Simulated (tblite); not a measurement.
Species: C7H10S.
Numbering: `[CH2:1]=[CH:2][CH2:3][C:4](=[CH2:5])[C:6]([CH3:7])=[S:8]` (hydrogens: H9, H10 on C1; H11 on C2; H12, H13 on C3; H14, H15 on C5; H16, H17, H18 on C7)

Computed with GFN2-xTB (tblite), gas phase: nudged elastic band of 9 images (0 to 8), spring 0.2 eV/Å², climbing image at the end, force threshold 0.05 eV/Å. No saddle search or frequency run followed, so the top image need not be a first-order saddle, and its height can exceed the method's true barrier by a kcal/mol or more.

The band describes a rotation about C4–C6 (fully substituted alkene carbon, thiocarbonyl carbon), followed by the dihedral C3–C4–C6–C7, from the optimised start (-10°) to a second optimised geometry at 171°.

Question: How does the energy change from image to image?

Answer: 
| image | dihedral (°) | E (kcal/mol) | C4–C6 (Å) | C3···C7 (Å) | largest true force (eV/Å) |
| --- | --- | --- | --- | --- | --- |
| 0 | -10 | 0.00 | 1.457 | 2.92 | 0.01 |
| 1 | 12 | 0.41 | 1.457 | 2.93 | 0.04 |
| 2 | 35 | 1.12 | 1.460 | 3.01 | 0.04 |
| 3 | 58 | 2.34 | 1.468 | 3.15 | 0.04 |
| 4 | 83 | 3.03 | 1.475 | 3.32 | 0.04 |
| 5 | 106 | 2.61 | 1.473 | 3.52 | 0.06 |
| 6 | 129 | 1.48 | 1.465 | 3.71 | 0.05 |
| 7 | 151 | 0.61 | 1.459 | 3.84 | 0.04 |
| 8 | 171 | 0.02 | 1.455 | 3.91 | 0.01 |

Barriers of this band. The top is image 4 at 83°: 3.0 kcal/mol in either direction, as the ends lie within 0.002 eV of each other. The central bond is 0.018 Å longer at the top than at the start.

Question: What rate follows at 250 K for crossing this barrier forward?

Answer: Taking the electronic barrier for the free energy of activation (no zero-point or entropy terms, transmission 1), rate = (kT/h)·exp(−ΔE/kT) ≈ 1 × 10^10 s⁻¹, whose inverse is 9 × 10^-11 s. An error of 1 kcal/mol in the barrier changes this by a factor of 7, and the method and the loose band can each miss by that much or more.

Question: How long is the path, and how are the images spaced?

Answer: Cartesian distances between aligned neighbours (all atoms, Å): 1.19, 1.21, 1.23, 1.25, 1.23, 1.23, 1.20, 1.17; the sum is 9.70 Å, and the top lies 50 % of the way along.

What follows is the cost of the whole band run. Cost: about 16 s of CPU time on one thread; the machine was shared, so the figure is rough.
